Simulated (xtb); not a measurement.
xtb input (GFN1-xTB):

```bash
xtb mol.xyz --gfn 1 --sp --chrg 0 --uhf 5
```
mol.xyz:
```
1

Mn     0.00000000     0.00000000     0.00000000
```

From its output:

```
[ERROR] Program stopped due to fatal error
-3- Single point calculation terminated
-2- xtb_calculator_singlepoint: Electronic structure method terminated
-1- scf: Self consistent charge iterator did not converge
########################################################################
```

Convergence was not reached.
